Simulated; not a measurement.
Reactions of `ClBB[SeH]`.

Computed with an electronic-structure code on PBE0-D4/def2-TZVP structures; ΔE is electronic, products minus reactants. CCSD(T)/CBS is the MP2 limit (def2-TZVPP, def2-QZVPP) plus CCSD(T) − MP2 in def2-TZVPP, frozen cores. This one scheme is used for every species. DFT in def2-TZVPP. def2 core potentials past Kr. For Ga, Ge, Se, Sn outer-core shells are correlated without core-valence functions, which leaves a few kJ/mol of doubt a bond. Scalar relativity is left out up to krypton. One conformer a species, not always the lowest. Close contacts that the SMILES don't draw, and that count in the energies: Cl···Al 2.55 Å in `[CH3][Al]([CH3])[O]BCl`.

```
                                                                    reaction  r2SCAN-D4 (kJ/mol)  CCSD(T)/CBS(def2) (kJ/mol)
`ClBB[SeH]` + `[CH3][Ga]([CH3])[NH2]` → `[CH3][Ga]([CH3])[BH]Cl` + `NB[SeH]`                 -53                         -48
                         `ClBB[SeH]` + `C=C(O)Cl` → `ClB[SeH]` + `C=C(O)BCl`                -174                        -176
  `ClBB[SeH]` + `[CH3][Al]([CH3])[OH]` → `[CH3][Al]([CH3])[O]BCl` + `B[SeH]`                -178                        -175
               `ClBB[SeH]` + `Cl[CH2][SnH3]` → `ClB[CH2][SnH3]` + `ClB[SeH]`                -208                        -205
                       `ClBB[SeH]` + `OCN[SiH3]` → `[SiH3]NB[SeH]` + `OCBCl`                -172                        -171
                               `ClBB[SeH]` + `CC=O` → `CC(=O)[SeH]` + `BBCl`                  90                         102
                         `ClBB[SeH]` + `FC1C=N1` → `BBCl` + `FC1([SeH])C=N1`                 148                         149
                              `ClBB[SeH]` + `C[SeH]` → `C[Se]BCl` + `B[SeH]`                 -94                         -95
 `ClBB[SeH]` + `C[O][Ge]([F])([F])[F]` → `C[O][Ge]([F])([F])[SeH]` + `FBBCl`                 -34                         -36
                           `ClBB[SeH]` + `[SiH3]S` → `[SiH3][SeH]` + `SBBCl`                  -9                          -7
```

Largest T1 diagnostic: 0.015, for `SBBCl`.

Wall-clock times of runs on species here (5 to 13 atoms): PBE0-D4/def2-TZVPP single point (28 runs), 0.7 to 24 s each on 2 to 4 threads, plus one NVIDIA H100 GPU for 2 of the runs; MP2/def2-QZVPP single point (26 runs), 3.3 s to 1.8 min each on 2 to 4 threads, plus one NVIDIA H100 GPU for 3 of the runs; CCSD(T)/def2-TZVPP single point (28 runs), 4.3 s to 6.4 min each on 2 to 4 threads, plus one NVIDIA H100 GPU for 3 of the runs; CCSD(T)/def2-QZVPP single point, 3.2 min on 2 threads. They ran on various AMD EPYC, Arm Neoverse and Intel Xeon processors (where recorded). Some hosts and some GPUs were shared, and the program was a development build.
